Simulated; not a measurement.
Mn III, 23 electrons, occupied as [Ar] 3d5 (the NIST ground configuration).

All-electron calculation, Dirac Kohn-Sham, HCTH/407, spin-unpolarised, spherical densities, point nucleus; open shells are shared between the two j in proportion to 2j + 1. Program: a radial shooting solver on a logarithmic mesh with Libxc functionals.

Energy parts (Ry):
total: -2316.19293
kinetic: 2345.37961
electron-nucleus: -5503.85329
Hartree: 946.95539
exchange-correlation: -104.67465

Orbitals (lengths in bohr, moments of r in powers of bohr):
orbital  occ.  eigenvalue (Ry)   <1/r>
1s1/2       2        -473.5501   24.91
2s1/2       2        -56.08392   5.327
2p1/2       2        -48.29770   5.271
2p3/2       4        -47.52973   5.185
3s1/2       2         -7.67120   1.663
3p1/2       2         -5.43578   1.537
3p3/2       4         -5.34252   1.518
3d3/2       2         -1.82325   1.174
3d5/2       3         -1.81398   1.169
4s1/2       0         -1.43507  0.4975
4p1/2       0         -1.03922  0.4200
4p3/2       0         -1.03170  0.4172

The highest occupied level is 3d5/2 at -24.680 eV. The density falls to 0.001 e/bohr^3 at r = 3.09 bohr.

Cost: the run behind this took 0.15 s of wall time on one thread of Arm Neoverse N1. The host was shared, so the time is rough.
